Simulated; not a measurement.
Reactions of CH8GaNSi (`[NH2][GaH][CH2][SiH3]`).

Isolated molecules relaxed with PBE0-D4/def2-TZVP; ΔE leaves out vibrations. CBS: MP2 limit from def2 TZ/QZ plus the TZ coupled-cluster correction, frozen cores. This one scheme is used for every species. For Ga, Se outer-core shells are correlated without core-valence functions, which leaves a few kJ/mol of doubt a bond. Scalar relativity is left out up to krypton. One conformer a species, not always the lowest.

Q: Order these by ΔE at CCSD(T)/CBS, lowest first. (An estimate is asked.)
A. `[NH2][GaH][CH2][SiH3]` + `[SiH3][SiH3]` → `[NH2][GaH][SiH2][SiH3]` + `C[SiH3]`
B. `[NH2][GaH][CH2][SiH3]` + H₂Se → `[NH2][GaH][SeH]` + `C[SiH3]`
C. `[NH2][GaH][CH2][SiH3]` + `CCSSC` → `CCSS[SiH3]` + `C[CH2][GaH][NH2]`
D. `[NH2][GaH][CH2][SiH3]` + `CC(F)[O][AlH2]` → `CC(F)[O][GaH][NH2]` + `[AlH2][CH2][SiH3]`
E. `[NH2][GaH][CH2][SiH3]` + H₂O → `[NH2][GaH][OH]` + `C[SiH3]`

A: B (-24.7 kcal/mol), E (-12.5 kcal/mol), C (-8.2 kcal/mol), A (-5.7 kcal/mol), D (+16.4 kcal/mol).

Largest T1 diagnostic: 0.015, for `[NH2][GaH][SiH2][SiH3]`.

Wall-clock times of runs on species here: PBE0-D4/def2-TZVP vibrational analysis (13 runs), 0.8 s to 9.5 min each. They ran on 2 to 4 threads of various AMD EPYC, Arm Neoverse and Intel Xeon processors (where recorded), plus one NVIDIA H100 GPU for one of the runs. Some shared hosts and GPUs; development build.
